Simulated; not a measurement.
Results at the PBE0-D4/def2-TZVP geometry: LUMO energy (PBE/def2-TZVPP) -1.86 eV; HOMO–LUMO gap (ωB97M-V/def2-TZVPP) 11.16 eV; LUMO energy (PBE0/def2-TZVPP) -0.90 eV.

Question: Which molecule gave them?
A. `[OH][Ga]1[BH]O[CH2]1`
B. `[AlH2][BH][GeH3]`
C. `C1=CS[SiH2]1`
D. `C=C1[SiH2]CC1Cl`

Answer: D. The others give `[AlH2][BH][GeH3]`: -3.69, 8.60, -2.75; `C1=CS[SiH2]1`: -1.59, 10.10, -0.63; `[OH][Ga]1[BH]O[CH2]1`: -2.65, 9.07, -1.80.

Wall times of runs on species here: PBE0-D4/def2-TZVP vibrational analysis (3 runs), 98 s to 2.4 min each. They ran on 2 to 4 threads of Arm Neoverse V1 or Arm Neoverse V2. Shared hosts; development build.
